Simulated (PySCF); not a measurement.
Isomers of C2H4OS. Isolated molecules, 0 K electronic values unless said otherwise. One relaxed conformer stands for each flexible species; it need not be the lowest. Strings in code marks are SMILES.

Calculation: PBE-D3(BJ)/def2-TZVP // r2SCAN-D4/def2-TZVP (PySCF). 

```tsv
species	S1 oscillator strength	HOMO–LUMO gap (eV)
`O/C=C/S` (H–O–C–C torsion -180°, C–C–S–H torsion 0°)	0.000	4.20
`O/C=C\S` (H–O–C–C torsion 0°, C–C–S–H torsion -99°)	0.008	4.71
`S1COC1`	0.000	3.85
`COC=S` (C–O–C–S torsion 0°)	0.000	3.12
`CC(O)=S` (S–C–O–H torsion 0°)	0.000	3.13
`CC(=O)S` (O–C–S–H torsion 0°)	0.000	4.46
```
